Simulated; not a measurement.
Species: the francium ion Fr4+. Configuration: [Hg] 6p3.

Calculated with a radial shooting solver on a logarithmic mesh with Libxc functionals: scalar-relativistic Kohn-Sham, SCAN, spin-polarised, spherical densities, finite nucleus; open shells are filled with parallel spins first (spin-orbit coupling, left out, can overturn this in heavy ions); meta-GGA in the generalised Kohn-Sham scheme; Fermi nuclear charge, rms radius 5.6951 fm.

Energy parts (hartree):
| part | energy |
|---|---|
| total | -24248.5351 |
| kinetic | 27895.5662 |
| electron-nucleus | -60765.5732 |
| Hartree | 9049.6658 |
| exchange-correlation | -428.1940 |

Orbitals (lengths in bohr, moments of r in powers of bohr; r(90%) holds 90 % of the orbital's charge):
\begin{tabular}{lrrrr}
orbital & occ. & eigenvalue (hartree) & <r> & r(90%) \\ \hline
1s up & 1 & -3728.772 & 0.01480 & 0.0273 \\
1s down & 1 & -3728.768 & 0.01480 & 0.0273 \\
2s up & 1 & -684.6158 & 0.06219 & 0.0969 \\
2s down & 1 & -684.6137 & 0.06219 & 0.0969 \\
2p up & 3 & -579.0068 & 0.05718 & 0.0934 \\
2p down & 3 & -579.0034 & 0.05718 & 0.0934 \\
3s up & 1 & -170.5538 & 0.1603 & 0.235 \\
3s down & 1 & -170.5511 & 0.1603 & 0.235 \\
3p up & 3 & -140.6450 & 0.1634 & 0.244 \\
3p down & 3 & -140.6419 & 0.1634 & 0.244 \\
3d up & 5 & -112.3288 & 0.1485 & 0.230 \\
3d down & 5 & -112.3253 & 0.1485 & 0.230 \\
4s up & 1 & -42.67894 & 0.3500 & 0.500 \\
4s down & 1 & -42.67537 & 0.3500 & 0.500 \\
4p up & 3 & -32.84759 & 0.3746 & 0.542 \\
4p down & 3 & -32.84447 & 0.3746 & 0.542 \\
4d up & 5 & -22.13773 & 0.3912 & 0.580 \\
4d down & 5 & -22.13315 & 0.3912 & 0.580 \\
4f up & 7 & -10.55762 & 0.3972 & 0.621 \\
4f down & 7 & -10.55100 & 0.3971 & 0.621 \\
5s up & 1 & -9.76034 & 0.7505 & 1.06 \\
5s down & 1 & -9.75901 & 0.7518 & 1.06 \\
5p up & 3 & -6.85941 & 0.8464 & 1.21 \\
5p down & 3 & -6.86290 & 0.8465 & 1.21 \\
5d up & 5 & -3.63014 & 1.030 & 1.51 \\
5d down & 5 & -3.61656 & 1.021 & 1.50 \\
6s up & 1 & -2.49816 & 1.699 & 2.40 \\
6s down & 1 & -2.37479 & 1.672 & 2.36 \\
6p up & 3 & -1.80753 & 1.997 & 2.83 \\
\end{tabular}

The highest occupied level is 6p up at -49.185 eV. The electron density at the nucleus is 4.457e+06 e/bohr^3 (large components only). For comparison, the ionisation energy in NIST's Atomic Spectra Database is 50 eV (theoretical). In exact Kohn-Sham theory the highest level is minus the ionisation energy, but local and semilocal functionals leave it too shallow, through self-interaction and a potential that decays too fast; potentials with the right tail come closer. The density falls to 0.001 e/bohr^3 at r = 3.54 bohr. The spin density at the nucleus is -24.84 e/bohr^3 (1s -1.48, 2s 0.61, 3s 3.11, 4s 4.87, 5s 18.02, 6s -49.97). Summed over all electrons, <r^2> = 43.84 bohr^2, which gives a Langevin (diamagnetic) susceptibility term of -34.7 x 10^-6 cm^3/mol.

Empty levels of this run are not shown, since the potential may be unsettled where no density lies.

Run time: the run behind this took 0.48 s of wall time on one thread (processor not recorded).
